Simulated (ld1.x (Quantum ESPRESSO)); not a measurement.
## Pseudopotential generation for ytterbium: ultrasoft, PBE, scalar-relativistic.

```
Element                 : ytterbium (Yb)
Generator               : ld1.x (Quantum ESPRESSO) 7.5
Type                    : ultrasoft
Functional              : PBE
Relativity              : scalar-relativistic
Frozen core             : [Kr]
Valence charge          : 34
Reference configuration : 4d10 4f14 5s2 5p6 5d0 6s2 6p0
Partial waves           : 5s (bound): rcut 1.80, rcutus 2.86 bohr; 6s (bound): rcut 1.80, rcutus 2.86 bohr; 5p (bound): rcut 1.95, rcutus 2.25 bohr; 6p (bound, empty): rcut 1.95, rcutus 2.25 bohr; 4d (bound): rcut 0.75, rcutus 0.85 bohr; 5d (bound, empty): rcut 0.75, rcutus 0.85 bohr; 4f (bound): rcut 0.85, rcutus 1.10 bohr; 4f channel at 2.45 Ry: rcut 0.85, rcutus 1.10 bohr
Local potential         : all-electron potential smoothed inside 0.95 bohr (lloc = -1)
Core correction         : a·sin(br)/r model core, default radius (core density twice the valence density)
Augmentation charge     : PSQ, radius 0.75 bohr
```

All-electron outer shells of the reference configuration (PBE, scalar-relativistic, ld1.x):

```json
{"shell": "4s", "level (eV)": "-460.12", "outermost node (bohr)": "0.25", "outermost maximum (bohr)": "0.46"}
{"shell": "4p", "level (eV)": "-338.25", "outermost node (bohr)": "0.26", "outermost maximum (bohr)": "0.48"}
{"shell": "4d", "level (eV)": "-177.93", "outermost node (bohr)": "0.24", "outermost maximum (bohr)": "0.49"}
{"shell": "5s", "level (eV)": "-54.92", "outermost node (bohr)": "0.58", "outermost maximum (bohr)": "1.07"}
{"shell": "5p", "level (eV)": "-27.42", "outermost node (bohr)": "0.62", "outermost maximum (bohr)": "1.24"}
{"shell": "6s", "level (eV)": "-3.92", "outermost node (bohr)": "1.47", "outermost maximum (bohr)": "3.28"}
{"shell": "4f", "level (eV)": "-3.01", "outermost node (bohr)": "–", "outermost maximum (bohr)": "0.49"}
{"shell": "6p", "level (eV)": "-1.11", "outermost node (bohr)": "1.81", "outermost maximum (bohr)": "4.66"}
{"shell": "5d", "level (eV)": "-0.67", "outermost node (bohr)": "0.70", "outermost maximum (bohr)": "2.12"}
```

Q: Does the generator finish with these settings?

A: Yes, a potential is produced and its reference levels are reproduced.

Q: Is the overlap operator S = 1 + Σ q|β⟩⟨β| positive definite (Bessel basis up to 400 Ry)?

A: No: its lowest eigenvalue is -0.527, in the s channel, so the generalised eigenproblem breaks down once the basis is large enough.

Its largest configuration-test error is -6.2 meV (4d10 4f14 5s2 5p6 5d0 6s0 6p0). Test run stopped at test 4 of 7 (negative rho), 2 before it not solved. Not counted: 4d10 4f14 5s2 5p6 5d0 6s1 6p0 (solver errors, printed error -16814 eV); 4d10 4f13 5s2 5p6 5d0 6s0 6p0 (solver errors, printed error -15809 eV).

The ghost test of this file was not conclusive. Its overlap operator is not positive definite in a basis up to 400 Ry (lowest eigenvalue s -0.53, p -0.45), so the file is unfit for use: the generalised eigenproblem breaks down once the basis is large enough, and its test numbers describe a broken file.

Cost: the run behind this took 4.6 s of wall time on one thread (processor not recorded).
